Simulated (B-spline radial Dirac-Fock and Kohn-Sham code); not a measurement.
## Run log: Np²⁺

ΔSCF core binding energies without Breit or QED terms, calculated with a radial B-spline solver. Keys: rel is the Hamiltonian (dirac, or spin-free x2c and nr, where L3 and M5 stand for the whole 2p and 3d shells), method is hf or an exchange,correlation pair (spin-unpolarised, also for the hole states), nuc the nuclear model, radius_factor scales its radius, rmax is the box in bohr, h the logarithmic mesh step, order the B-spline order, points the quadrature points per cell, c_factor scales the speed of light, and damp, ndamp, maxit and tol steer the iteration. The run stops when the commutator error falls below 10·tol·max(1, Z/10), or the numerical noise floor, and the energy has settled to about 1e-8 Ha; the virial ratio is −V/T.

Input (task.json):

```json
{"items": [{"Z": 93, "q": 2, "cfg": [[1, 0, 2], [2, 0, 2], [2, 1, 6], [3, 0, 2], [3, 1, 6], [3, 2, 10], [4, 0, 2], [4, 1, 6], [4, 2, 10], [4, 3, 14], [5, 0, 2], [5, 1, 6], [5, 2, 10], [5, 3, 5], [6, 0, 2], [6, 1, 6]], "A": 237, "rrms": 5.7436, "do": "settings", "holes": ["K", "L3", "M5"],
  "settings": [{"rel": "dirac", "method": "pw91,pw91", "nuc": "fermi", "radius_factor": 1.0, "rmax": 45.0, "h": 0.3, "order": 8, "points": 10, "c_factor": 1.0, "maxit": 60, "damp": 0.5, "ndamp": 3, "tol": 1e-08}]}]}
```

Command: `python xray2_run.py task.json out`

Ground-state iterations:

```
iter   energy (Ha)        error
   1   -28850.37514872  3.97e+00
   2   -28856.38186640  5.36e-01
   3   -28861.34686216  1.32e-01
   4   -28861.66893809  4.07e-02
   5   -28861.69214644  2.50e-02
   6   -28861.70084241  7.52e-03
   7   -28861.70118036  5.19e-03
   8   -28861.70194778  6.50e-04
   9   -28861.70195822  1.74e-05
  10   -28861.70195823  7.60e-07
```

The ground state converged in 10 iterations, with total energy -28861.70196 Ha, virial ratio 1.81303 and highest orbital energy -13.88 eV. ΔSCF binding energies: K (1s) 119539.0 eV, L3 (2p3/2) 17629.2 eV, M5 (3d5/2) 3659.5 eV.
